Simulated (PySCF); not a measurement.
CF3O2S, SMILES [S](=O)(C(F)(F)F)=O, multiplicity 2. Atoms are numbered in the order given.

```xyz
7

O      1.4740     0.1994     1.2926
S      1.0154    -0.3326     0.0000
O      1.4740     0.1994    -1.2926
C     -0.8695     0.0073     0.0000
F     -1.0756     1.3033     0.0000
F     -1.3851    -0.5357    -1.0789
F     -1.3851    -0.5357     1.0789
```
Charge 0, spin multiplicity 2.

The structure is a stationary point at PBE0-D3(BJ)/def2-SVP. The isomer is the one that the SMILES or the coordinates give; other isomers of the formula were not compared.

Two levels are set side by side: PBE/pcH-1 (PySCF) and B3LYP/pcH-1 (PySCF). Contact hyperfine couplings, same geometry. Differences are taken from unrounded values.

```csv
quantity,B3LYP
"A(iso) of 17O, atom O1 (MHz)",-14.0
"A(iso) of 33S, atom S2 (MHz)",180.8
"A(iso) of 17O, atom O3 (MHz)",-14.0
"A(iso) of 13C, atom C4 (MHz)",193.0
"A(iso) of 19F, atom F5 (MHz)",74.8
"A(iso) of 19F, atom F6 (MHz)",23.8
"A(iso) of 19F, atom F7 (MHz)",23.8
```

**Question.** What does PBE give, and how far is it from B3LYP? (An estimate is asked for; the answer gives what the named calculation found.)

**Answer.** 
```tsv
quantity	PBE	PBE minus B3LYP
A(iso) of 17O, atom O1 (MHz)	-7.6	6.4
A(iso) of 33S, atom S2 (MHz)	169.6	-11.2
A(iso) of 17O, atom O3 (MHz)	-7.6	6.4
A(iso) of 13C, atom C4 (MHz)	185.3	-7.8
A(iso) of 19F, atom F5 (MHz)	70.8	-3.9
A(iso) of 19F, atom F6 (MHz)	23.3	-0.5
A(iso) of 19F, atom F7 (MHz)	23.3	-0.5
```

Rough cost on one machine, each run with all the roots and properties that it gave: B3LYP against PBE within a factor of 2.
